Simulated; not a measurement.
One change: `COB(N)N` becomes `COB(N)O`.

PBE0-D4/def2-TZVP geometries, multiplicity 1. Each molecule was computed in one conformer, which needn't be the lowest.

```
                                      property  `COB(N)N`
           LUMO energy (B3LYP/def2-TZVPP) / eV       0.55
            HOMO energy (PBE0/def2-TZVPP) / eV      -6.76
       HOMO–LUMO gap (ωB97M-V/def2-TZVPP) / eV      11.34
            LUMO energy (PBE0/def2-TZVPP) / eV       0.90
zero-point energy (PBE0-D4/def2-TZVP) / kJ/mol      263.3
             LUMO energy (PBE/def2-TZVPP) / eV       0.11
```

Problem. What does the change do to each property? (Estimate.)

Solution. The calculation gave: 
| property | `COB(N)O` | shift |
| --- | --- | --- |
| LUMO energy (B3LYP/def2-TZVPP) / eV | 0.51 | -0.04 |
| HOMO energy (PBE0/def2-TZVPP) / eV | -7.57 | -0.81 |
| HOMO–LUMO gap (ωB97M-V/def2-TZVPP) / eV | 12.17 | 0.83 |
| LUMO energy (PBE0/def2-TZVPP) / eV | 0.86 | -0.04 |
| zero-point energy (PBE0-D4/def2-TZVP) / kJ/mol | 234.0 | -29.3 |
| LUMO energy (PBE/def2-TZVPP) / eV | 0.06 | -0.05 |

The zero-point energy changes by -29.3 kJ/mol with -3 modes.

B3LYP here is the variant with VWN-RPA as its local correlation; programs differ in this.

Positive LUMOs are unbound, so they and the gaps depend on the basis.

Wall-clock times of runs on species here (11 to 12 atoms): PBE0-D4/def2-TZVPP single point (2 runs), 1.9 to 2 s each; B97M-V/def2-TZVPP single point (2 runs), 7.5 s each; PBE0-D4/def2-TZVP relaxation (2 runs), 19 to 20 s each; PBE0-D4/def2-TZVP vibrational analysis (2 runs), 1.8 to 1.9 min each. They ran on 4 threads of Arm Neoverse V2 (where recorded). Some hosts were shared with other jobs. The program was a development build.
